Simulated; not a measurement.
All-electron atom: Mc I in [Rn] 5f14 6d10 7s2 7p3 (a chosen configuration; the ground configuration is not known). Calculated with a radial shooting solver on a logarithmic mesh with Libxc functionals: Dirac Kohn-Sham, PBE, spin-unpolarised, spherical densities, finite nucleus; open shells fill j = l - 1/2 first; Fermi nuclear charge, rms radius 6.1 fm (estimated from 0.836 A^(1/3) + 0.57 fm).

Normalised radial functions P(r) = r R(r) (large component), r in bohr:

```
   r/bohr * 7p1/2 (the largest magnitude, 0.715, reaches the edge; | marks zero)
0.0004367                             *
0.0006063                             *
0.0008416                             |*
 0.001168                             |*
 0.001622                             |*
 0.002251                             |*
 0.003125                             | *
 0.004304                             | *
 0.005975                             | *
 0.008294                             |  *
  0.01151                             |  *
  0.01598                             |  *
  0.02219                             |  *
   0.0308                             |*
  0.04276                           * |
  0.05936                        *    |
   0.0824                          *  |
   0.1144                             | *
   0.1588                             |     *
   0.2187                             | *
   0.3035                      *      |
   0.4214                       *     |
    0.585                             |       *
    0.812                             |           *
    1.127                           * |
    1.565        *                    |
    2.172  *                          |
    3.016        *                    |
    4.186                  *          |
    5.811                         *   |
    8.067                            *|
     11.2                             *
```

7p1/2: eigenvalue -7.359 eV, 5 radial nodes at r = 0.0334, 0.103, 0.236, 0.493, 1.09 bohr, <r> = 2.56 bohr, 90 % of the charge inside 3.83 bohr.

Cost: the run behind this took 0.21 s (wall time) on one thread (processor not recorded).
